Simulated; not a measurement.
**Nudged elastic band run: BBrH$_{4}$O**

Input:

```yaml
crystal:
  periodic: [false, false, false]
  atoms:
    - { symbol: B, position_ang: [-0.11261, -0.528087, -0.030132] }
    - { symbol: O, position_ang: [-0.479053, 0.216996, 1.037774] }
    - { symbol: H, position_ang: [-1.163981, -0.183687, 1.585283] }
    - { symbol: H, position_ang: [0.742141, -0.067453, -0.745055] }
    - { symbol: H, position_ang: [-0.637688, -1.600885, -0.228842] }
    - { symbol: Br, position_ang: [0.697061, 3.254428, 1.956461] }
    - { symbol: H, position_ang: [0.20243, 1.964387, 1.56431] }
basis:
  gaussian: { orbitals: def2-SVP }
hamiltonian:
  xc: pbe0
neb:
  order_check: false
  images: 9
  f_tol: 0.05
  max_iterations: 60
  final_atoms:
    - { symbol: B, position_ang: [0.01475212, 0.35116534, 0.06168794] }
    - { symbol: O, position_ang: [-0.18398392, -0.10149846, 1.61802413] }
    - { symbol: H, position_ang: [-1.064387, 0.20110172, 1.89477741] }
    - { symbol: H, position_ang: [1.15054, 0.03142216, -0.19695862] }
    - { symbol: H, position_ang: [-0.89032518, -0.19679018, -0.52131685] }
    - { symbol: Br, position_ang: [-0.22008486, 2.35022244, 0.13610341] }
    - { symbol: H, position_ang: [0.44178884, 0.42007598, 2.14748157] }
  initial_path:
    images:
      - { positions_ang: [[-0.11261, -0.528087, -0.030132], [-0.479053, 0.216996, 1.037774], [-1.163981, -0.183687, 1.585283], [0.742141, -0.067453, -0.745055], [-0.637688, -1.600885, -0.228842], [0.697061, 3.254428, 1.956461], [0.20243, 1.964387, 1.56431]] }
      - { positions_ang: [[-0.07397404, -0.43738365, -0.01062186], [-0.4130971, 0.19455495, 1.1908399], [-1.15193616, -0.17154185, 1.67663967], [0.82959008, -0.08503169, -0.67245633], [-0.68271866, -1.30372131, -0.3144057], [0.58985253, 3.04448334, 1.6833238], [0.15058336, 1.81433921, 1.58647952]] }
      - { positions_ang: [[-0.03533807, -0.3466803, 0.00888828], [-0.3471412, 0.17211391, 1.3439058], [-1.13989133, -0.1593967, 1.76799634], [0.91703915, -0.10261037, -0.59985767], [-0.72774933, -1.00655762, -0.39996941], [0.48264405, 2.83453867, 1.41018661], [0.09873673, 1.66429141, 1.60864904]] }
      - { positions_ang: [[0.00329789, -0.25597694, 0.02839843], [-0.28118531, 0.14967286, 1.4969717], [-1.12784649, -0.14725156, 1.85935302], [1.00448823, -0.12018906, -0.527259], [-0.77277999, -0.70939393, -0.48553311], [0.37543558, 2.62459401, 1.13704941], [0.04689009, 1.51424362, 1.63081856]] }
      - { positions_ang: [[0.04193385, -0.16527359, 0.04790857], [-0.21522941, 0.12723181, 1.6500376], [-1.11580165, -0.13510641, 1.95070969], [1.09193731, -0.13776774, -0.45466033], [-0.81781066, -0.41223024, -0.57109681], [0.2682271, 2.41464935, 0.86391221], [-0.00495654, 1.36419582, 1.65298808]] }
      - { positions_ang: [[0.08056982, -0.07457024, 0.06741871], [-0.14927351, 0.10479076, 1.80310349], [-1.10375682, -0.12296126, 2.04206636], [1.17938638, -0.15534643, -0.38206167], [-0.86284132, -0.11506655, -0.65666052], [0.16101863, 2.20470469, 0.59077502], [-0.05680318, 1.21414803, 1.6751576]] }
      - { positions_ang: [[0.06740628, 0.01057688, 0.06627255], [-0.15621559, 0.06353292, 1.76608762], [-1.09588285, -0.05814866, 2.01260857], [1.17361711, -0.11799271, -0.34504106], [-0.86833809, -0.13141127, -0.62959178], [0.08479793, 2.23380824, 0.4998407], [0.04291523, 1.05533362, 1.76962239]] }
      - { positions_ang: [[0.05424274, 0.09572399, 0.0651264], [-0.16315768, 0.02227507, 1.72907175], [-1.08800889, 0.00666393, 1.98315078], [1.16784783, -0.08063899, -0.30802045], [-0.87383486, -0.147756, -0.60252305], [0.00857723, 2.26291179, 0.40890638], [0.14263363, 0.89651921, 1.86408719]] }
      - { positions_ang: [[0.0410792, 0.18087111, 0.06398025], [-0.17009976, -0.01898277, 1.69205588], [-1.08013493, 0.07147653, 1.95369299], [1.16207855, -0.04328528, -0.27099984], [-0.87933163, -0.16410073, -0.57545431], [-0.06764347, 2.29201534, 0.31797206], [0.24235203, 0.7377048, 1.95855198]] }
      - { positions_ang: [[0.02791566, 0.26601822, 0.06283409], [-0.17704184, -0.06024062, 1.65504], [-1.07226096, 0.13628912, 1.9242352], [1.15630927, -0.00593156, -0.23397923], [-0.8848284, -0.18044546, -0.54838558], [-0.14386417, 2.32111889, 0.22703773], [0.34207044, 0.57889039, 2.05301678]] }
      - { positions_ang: [[0.01475212, 0.35116534, 0.06168794], [-0.18398392, -0.10149846, 1.61802413], [-1.064387, 0.20110172, 1.89477741], [1.15054, 0.03142216, -0.19695862], [-0.89032518, -0.19679018, -0.52131685], [-0.22008486, 2.35022244, 0.13610341], [0.44178884, 0.42007598, 2.14748157]] }
```

Run as:

```bash
$ dft run input.yaml --threads 1 --pin off --max-ram 2048MiB --backend cpu --events-out ev --progress --plain --runs-dir out
```

Output, in part (warnings, iteration lines, the closing report on the highest movable image, with atoms numbered from 0):

```
NEB end point (image 0): max|allowed force component| = 3.031e-3 eV/Å (the criterion of neb.relax_end_points is 1.000e-2)
NEB end point (image 10): max|allowed force component| = 5.925e-3 eV/Å (the criterion of neb.relax_end_points is 1.000e-2)
NEB iter   1: max|band force component| = 8.452e0 eV/Å  barrier→ = 2.6651 eV  barrier← = 2.6297 eV  Δτ_max = 0.1967 Å  (256 SCF iters)
NEB iter   2: max|band force component| = 3.149e0 eV/Å  barrier→ = 1.1140 eV  barrier← = 1.0786 eV  Δτ_max = 0.1968 Å  (259 SCF iters)
NEB iter   3: max|band force component| = 1.059e0 eV/Å  barrier→ = 0.9380 eV  barrier← = 0.9026 eV  Δτ_max = 0.1956 Å  (260 SCF iters)
NEB iter   4: max|band force component| = 1.487e0 eV/Å  barrier→ = 0.9243 eV  barrier← = 0.8890 eV  Δτ_max = 0.0995 Å  (259 SCF iters)
NEB iter   5: max|band force component| = 1.394e0 eV/Å  barrier→ = 0.9830 eV  barrier← = 0.9476 eV  Δτ_max = 0.0878 Å  (258 SCF iters)
NEB iter   6: max|band force component| = 1.170e0 eV/Å  barrier→ = 0.9849 eV  barrier← = 0.9495 eV  Δτ_max = 0.1009 Å  (260 SCF iters)
NEB iter   7: max|band force component| = 1.472e0 eV/Å  barrier→ = 0.9270 eV  barrier← = 0.8917 eV  Δτ_max = 0.0500 Å  (245 SCF iters)
NEB iter   8: max|band force component| = 6.392e-1 eV/Å  barrier→ = 0.8369 eV  barrier← = 0.8015 eV  Δτ_max = 0.1004 Å  (243 SCF iters)
NEB iter   9: max|band force component| = 7.404e-1 eV/Å  barrier→ = 0.7014 eV  barrier← = 0.6660 eV  Δτ_max = 0.0501 Å  (250 SCF iters)
NEB iter  10: max|band force component| = 6.154e-1 eV/Å  barrier→ = 0.6310 eV  barrier← = 0.5957 eV  CI = image 6  Δτ_max = 0.0501 Å  (249 SCF iters)
NEB iter  11: max|band force component| = 8.195e-1 eV/Å  barrier→ = 0.7037 eV  barrier← = 0.6683 eV  CI = image 6  Δτ_max = 0.0502 Å  (251 SCF iters)
NEB iter  12: max|band force component| = 4.348e-1 eV/Å  barrier→ = 0.7612 eV  barrier← = 0.7258 eV  CI = image 6  Δτ_max = 0.1003 Å  (250 SCF iters)
NEB iter  13: max|band force component| = 1.770e-1 eV/Å  barrier→ = 0.7772 eV  barrier← = 0.7419 eV  CI = image 6  Δτ_max = 0.0232 Å  (257 SCF iters)
NEB iter  14: max|band force component| = 9.540e-2 eV/Å  barrier→ = 0.7748 eV  barrier← = 0.7394 eV  CI = image 6  Δτ_max = 0.0214 Å  (234 SCF iters)
NEB iter  15: max|band force component| = 7.625e-2 eV/Å  barrier→ = 0.7733 eV  barrier← = 0.7380 eV  CI = image 6  Δτ_max = 0.0235 Å  (205 SCF iters)
NEB iter  16: max|band force component| = 4.133e-2 eV/Å  barrier→ = 0.7730 eV  barrier← = 0.7376 eV  CI = image 6  Δτ_max = 0.0000 Å  (443 SCF iters)
Total energy: -72813.05391950 eV, -2675.8303770810 hartree
Atom 0 at     0.031835     0.017339     0.186079 Å, force     0.007579     0.004073    -0.012097 eV/Å
Atom 1 at    -0.132430    -0.073388     1.642138 Å, force    -0.004631    -0.009555     0.009137 eV/Å
Atom 2 at    -1.058751    -0.202490     1.884773 Å, force    -0.000272    -0.001882    -0.000239 eV/Å
Atom 3 at     1.149745    -0.181526    -0.199256 Å, force     0.004462    -0.000639     0.001568 eV/Å
Atom 4 at    -0.951736    -0.155726    -0.486843 Å, force    -0.009584    -0.003391     0.001849 eV/Å
Atom 5 at     0.162071     2.434591     0.513638 Å, force     0.001429    -0.004315     0.006467 eV/Å
Atom 6 at     0.047565     1.216898     1.599270 Å, force     0.001017     0.015709    -0.006685 eV/Å
Dipole moment:    -0.363588    -0.322910     0.333465 e Å
```

The forces met the threshold. A vibrational analysis at the climbing image gives one clearly imaginary mode, 1007i cm⁻¹: a first-order saddle point. The orbitals stay closed-shell, which can raise the energy where a bond breaks towards radicals; this wasn't checked here.

Final band (atoms are numbered from 1 in the order of the input):

```tsv
image	path coordinate (Å)	energy (eV)	Br6–H7 (Å)	B1–Br6 (Å)	O2–H7 (Å)
0	0.00	0.00	1.44	4.35	1.95
1	0.55	0.01	1.44	4.21	1.95
2	1.09	0.03	1.43	4.01	2.00
3	1.64	0.07	1.43	3.77	2.09
4	2.19	0.12	1.43	3.41	2.13
5	2.73	0.29	1.45	2.91	1.84
6	3.28	0.77	1.64	2.44	1.30
7	3.68	0.31	1.97	2.16	1.03
8	4.08	0.07	2.42	2.03	0.98
9	4.48	0.05	2.66	2.02	0.97
10	4.88	0.04	2.87	2.01	0.97
```

Run time: 2.5 min on 1 thread of AMD EPYC 9R45 96-Core Processor (Zen 5), with other jobs on the host, peak memory 0.21 GiB.
